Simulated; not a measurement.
A set of 12 reactions (substitution), with CCSD(T)/CBS values in kJ/mol:

| reaction | ΔE |
| --- | --- |
| `C[CH2][In]([NH2])[Cl]` + `[OH][GeH3]` → `CC[O][GeH3]` + `[NH2][InH][Cl]` | 63.5 |
| `C[O][SnH2][Se]C` + `c1cc[nH]c1` → `Cn1cccc1` + `C[O][SnH2][SeH]` | 10.2 |
| `C#COCF` + `[OH][SbH2]` → `C#C[O][SbH2]` + `OCF` | -35.8 |
| `CC(Br)BS` + HCl → `CC(Cl)Br` + `BS` | 72.9 |
| `NC([SiH3])S` + H–F → `FC([SiH3])S` + NH₃ | 19.7 |
| `CBOCO` + `O[SiH](Br)O[SiH3]` → `CO[SiH](Br)O[SiH3]` + `BOCO` | 107.5 |
| `C[SiH2]N` + `O=C[SiH](O)O` → `CO[SiH](O)C=O` + `N[SiH3]` | 101.6 |
| `C#C[Si](C#C)(C#C)C#C` + `C[SeH]` → `C#C[Se]C` + `C#C[SiH](C#C)C#C` | 65.7 |
| `S=COCS` + `[NH2][GeH3]` → `SC[NH][GeH3]` + `OC=S` | -9.9 |
| `C[N](C)[AlH][F]` + `[Cl][Al]([Cl])[SeH]` → `C[Se][Al]([Cl])[Cl]` + `C[NH][AlH][F]` | -19.4 |
| `C=C[Si](F)(F)Cl` + `C=CCN[SiH3]` → `C=CCN([SiH3])C=C` + `F[SiH](F)Cl` | 39.3 |
| `N=CC[SiH2][SiH3]` + H₂S → `N=CCS` + `[SiH3][SiH3]` | 48.1 |

Calculated with an electronic-structure code (gas phase, PBE0-D4/def2-TZVP geometries, no zero-point term in ΔE). CCSD(T)/CBS is the MP2 limit (def2-TZVPP, def2-QZVPP) plus CCSD(T) − MP2 in def2-TZVPP, frozen cores. This one scheme is used for every species. DFT in def2-TZVPP. B3LYP here is the variant with VWN-RPA as its local correlation; programs differ in this. Elements past krypton have def2 core potentials. For Br, Ge, In, Sb, Se, Sn outer-core shells are correlated without core-valence functions, which leaves a few kJ/mol of doubt a bond. Scalar relativity is left out up to krypton. Each species was taken in one conformer, which may not be the lowest.

Q: Give the mean, mean absolute and largest difference (level minus CCSD(T)/CBS, kJ/mol) for: PBE-D4, r2SCAN-D4, ωB97X-V, ωB97M-V, B2PLYP, PBE, r2SCAN, PBE0, B3LYP, MP2/def2-TZVPP, SCS-MP2/def2-TZVPP, CCSD/def2-TZVPP, SCS-MP2/def2-QZVPP, CCSD/CBS(def2). (Best estimate.)

A: Computed: 
```json
{"level": "PBE-D4", "mean": "-4.1", "mean absolute": "4.5", "largest": "-11.8"}
{"level": "r2SCAN-D4", "mean": "-2.6", "mean absolute": "4.2", "largest": "-15.4"}
{"level": "ωB97X-V", "mean": "-4.5", "mean absolute": "5.7", "largest": "-15.6"}
{"level": "ωB97M-V", "mean": "-2.2", "mean absolute": "3.1", "largest": "-11.3"}
{"level": "B2PLYP", "mean": "-3.6", "mean absolute": "4.4", "largest": "-11.8"}
{"level": "PBE", "mean": "-4.8", "mean absolute": "5.5", "largest": "-16.7"}
{"level": "r2SCAN", "mean": "-2.8", "mean absolute": "4.4", "largest": "-16.7"}
{"level": "PBE0", "mean": "-3.2", "mean absolute": "4.2", "largest": "-10.0"}
{"level": "B3LYP", "mean": "-6.0", "mean absolute": "7.4", "largest": "-20.8"}
{"level": "MP2/def2-TZVPP", "mean": "0.9", "mean absolute": "3.1", "largest": "7.4"}
{"level": "SCS-MP2/def2-TZVPP", "mean": "-2.1", "mean absolute": "2.6", "largest": "-5.5"}
{"level": "CCSD/def2-TZVPP", "mean": "-1.3", "mean absolute": "2.7", "largest": "-8.0"}
{"level": "SCS-MP2/def2-QZVPP", "mean": "-1.4", "mean absolute": "2.0", "largest": "-4.2"}
{"level": "CCSD/CBS(def2)", "mean": "-0.2", "mean absolute": "1.0", "largest": "3.5"}
```

The largest T1 diagnostic in the set is 0.018, for `OC=S` (customary mark 0.02).

CCSD(T)/CBS is a level of theory with its own doubt, and the functionals carry their triple-zeta basis error, so these figures describe this set and don't rank the functionals.

Wall-clock times of runs on species here (2 to 18 atoms): PBE-D4/def2-TZVPP single point (48 runs), 0.2 to 18 s each on 2 to 4 threads, plus one NVIDIA H100 GPU for 5 of the runs; r2SCAN-D4/def2-TZVPP single point (48 runs), 0.45 to 25 s each on 2 to 4 threads, plus one NVIDIA H100 GPU for 5 of the runs; B97M-V/def2-TZVPP single point (39 runs), 0.45 to 17 s each on 2 to 4 threads, plus one NVIDIA H100 GPU for 2 of the runs; CCSD(T)/def2-QZVPP single point (8 runs), 0.75 to 49 s each on 2 to 4 threads; PBE0-D4/def2-TZVP relaxation (48 runs), 0.6 s to 4.5 min each on 2 to 4 threads, plus one NVIDIA H100 GPU for 5 of the runs; PBE0-D4/def2-TZVP vibrational analysis (38 runs), 1.2 s to 7.6 min each on 2 to 4 threads, plus one NVIDIA H100 GPU for one of the runs. They ran on various AMD EPYC, Arm Neoverse and Intel Xeon processors (where recorded). Some hosts and some GPUs were shared, and the program was a development build.
